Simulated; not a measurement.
The numbers below are computed, except where a source is named.
Task: All-electron atom: the francium ion Fr2+ in [Xe] 4f14 5d10 6s1 6p5 5f1 (not the ground configuration). Level of theory: scalar-relativistic Kohn-Sham, exchange-only r2SCAN, spin-unpolarised, spherical densities, finite nucleus; meta-GGA in the generalised Kohn-Sham scheme; Fermi nuclear charge, rms radius 5.6951 fm (a radial shooting solver on a logarithmic mesh with Libxc functionals). Some entries of the table are withheld. Estimate them.

| orbital | occ. | eigenvalue (eV) | <1/r> (bohr^-1) |
|---|---|---|---|
| 1s | 2 | -101448.8 | (1) |
| 2s | 2 | -18609.18 | 26.23 |
| 2p | 6 | -15736.40 | 22.50 |
| 3s | 2 | (2) | 9.714 |
| 3p | 6 | -3805.075 | 8.648 |
| 3d | 10 | -3035.456 | 8.063 |
| 4s | 2 | -1139.791 | (3) |
| 4p | 6 | (4) | 3.751 |
| 4d | 10 | -580.7557 | 3.382 |
| 4f | 14 | -264.6707 | 3.018 |
| 5s | 2 | -243.7449 | 1.829 |
| 5p | 6 | -164.9639 | 1.584 |
| 5d | 10 | -76.6857 | 1.278 |
| 6s | 1 | -45.3940 | 0.7456 |
| 6p | 5 | -27.8691 | 0.5982 |
| 7s | 0 | -11.5309 | 0.3014 |
| 6d | 0 | -10.8915 | 0.3828 |
| 5f | 1 | -6.7222 | 0.5080 |

Result: 
(1) 1s <1/r> (bohr^-1): 111.3
(2) 3s eigenvalue (eV): -4618.109
(3) 4s <1/r> (bohr^-1): 4.206
(4) 4p eigenvalue (eV): -872.4471

The run behind this took 0.16 s of wall time on one thread (processor not recorded).
